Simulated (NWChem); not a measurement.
Species: GaH3SCl2; SMILES of its parts S.[Cl][GaH][Cl]

```xyz
7

Ga    -0.1466    -0.1899     0.6426
H      0.1024    -0.3088     2.1789
Cl     1.0755    -1.3223    -0.7853
Cl    -2.1467     0.2553    -0.1428
S      0.8577     2.1405    -0.0456
H      1.4431     1.4827    -1.0899
H     -0.3007     2.3381    -0.7419
```
Atoms are numbered in this order, from 1.

Level: PBE-D3(BJ)/def2-SVP (NWChem), optimised geometry, unscaled harmonic frequencies. 

Question: List the harmonic frequencies with IR intensities, and the thermochemistry.

Answer: 
```json
[
 {"frequency (cm⁻¹)": "83", "IR intensity (km/mol)": "0.7"},
 {"frequency (cm⁻¹)": "116", "IR intensity (km/mol)": "11.2"},
 {"frequency (cm⁻¹)": "130", "IR intensity (km/mol)": "10.3"},
 {"frequency (cm⁻¹)": "141", "IR intensity (km/mol)": "15.3"},
 {"frequency (cm⁻¹)": "176", "IR intensity (km/mol)": "23.7"},
 {"frequency (cm⁻¹)": "363", "IR intensity (km/mol)": "19.5"},
 {"frequency (cm⁻¹)": "381", "IR intensity (km/mol)": "69.5"},
 {"frequency (cm⁻¹)": "408", "IR intensity (km/mol)": "33.2"},
 {"frequency (cm⁻¹)": "451", "IR intensity (km/mol)": "8.8"},
 {"frequency (cm⁻¹)": "527", "IR intensity (km/mol)": "132.4"},
 {"frequency (cm⁻¹)": "588", "IR intensity (km/mol)": "82.5"},
 {"frequency (cm⁻¹)": "1139", "IR intensity (km/mol)": "0.0"},
 {"frequency (cm⁻¹)": "1978", "IR intensity (km/mol)": "107.6"},
 {"frequency (cm⁻¹)": "2585", "IR intensity (km/mol)": "11.6"},
 {"frequency (cm⁻¹)": "2606", "IR intensity (km/mol)": "16.5"}
]
```

- zero-point energy = 16.7 kcal/mol
- thermal correction to the enthalpy at 298.15 K (with zero-point energy) = 22.2 kcal/mol
- heat capacity Cv = 23.9 cal/(mol K)
- entropy at 298.15 K and 1 atm (symmetry number 1) = 90.2 cal/(mol K)
- dipole moment = 3.47 D

Rigid rotor and harmonic oscillator; modes under 100 cm⁻¹ make the entropy uncertain.
